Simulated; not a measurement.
```yaml
crystal:
  periodic: [false, false, false]
  atoms:
    - {symbol: Si, position_ang: [-2.062145, 0.692418, 1.841652]}
    - {symbol: Si, position_ang: [-1.894656, 3.508661, -0.777395]}
    - {symbol: Si, position_ang: [0.646143, -1.853646, 1.873421]}
    - {symbol: Si, position_ang: [3.444427, -1.886235, -0.773949]}
    - {symbol: Si, position_ang: [0.781691, 0.797428, -0.848851]}
    - {symbol: Si, position_ang: [-0.705262, -0.543165, 0.357022]}
    - {symbol: Si, position_ang: [-0.641716, 2.128807, -2.221507]}
    - {symbol: Si, position_ang: [-3.345944, 2.131756, 0.461103]}
    - {symbol: Si, position_ang: [2.209519, -0.492794, -2.213722]}
    - {symbol: Si, position_ang: [1.962767, -3.250144, 0.448998]}
    - {symbol: S, position_ang: [-0.661416, -3.135653, 3.022821]}
    - {symbol: H, position_ang: [-2.883622, -0.256205, 2.670239]}
    - {symbol: H, position_ang: [-1.122891, 1.472751, 2.721807]}
    - {symbol: H, position_ang: [-2.688781, 4.491784, -1.597123]}
    - {symbol: H, position_ang: [-0.956186, 4.231248, 0.149089]}
    - {symbol: H, position_ang: [-0.488401, -2.484807, 4.210727]}
    - {symbol: H, position_ang: [1.401990, -0.936869, 2.793140]}
    - {symbol: H, position_ang: [4.324721, -2.824301, -1.559168]}
    - {symbol: H, position_ang: [4.254777, -1.072612, 0.195871]}
    - {symbol: H, position_ang: [1.540803, 1.633166, 0.148960]}
    - {symbol: H, position_ang: [-1.474992, -1.492320, -0.520925]}
    - {symbol: H, position_ang: [-1.527560, 1.167706, -2.966600]}
    - {symbol: H, position_ang: [0.240851, 2.873129, -3.186184]}
    - {symbol: H, position_ang: [-4.168203, 1.265187, -0.452254]}
    - {symbol: H, position_ang: [-4.235747, 2.925062, 1.383018]}
    - {symbol: H, position_ang: [1.340123, -1.329514, -3.111436]}
    - {symbol: H, position_ang: [3.091978, 0.417549, -3.020535]}
    - {symbol: H, position_ang: [0.978842, -3.975287, -0.426103]}
    - {symbol: H, position_ang: [2.638890, -4.203099, 1.397882]}
basis:
  gaussian: {orbitals: def2-TZVP, initial_orbitals: start.molden}
total_charge: 1
magnetization: {spin_polarized: true, initial_magnetization: 1}
hamiltonian: {xc: pbe0, dispersion: d4}
scf: {omitted_lower_state_checks: [starts]}
output: {orbitals: {seedname: orbitals}}
```

The file start.molden holds the orbitals of an earlier run on this structure, at another level or in another basis.

```sh
$ dft run in.yaml --threads 4 --pin off --events-out ev --progress --plain --max-ram 6963MiB
```

Question: Does this run fit into the memory that it is given?

Answer: No. It has 515 basis functions, and the program plans for 9 GiB where 7 GiB are given.

Time and hardware: the PBE0-D4/def2-TZVP single point behind this (29 atoms in its input) lasted 15 s of wall time on 4 threads of Arm Neoverse V1. The host was shared, and the program was a development build.
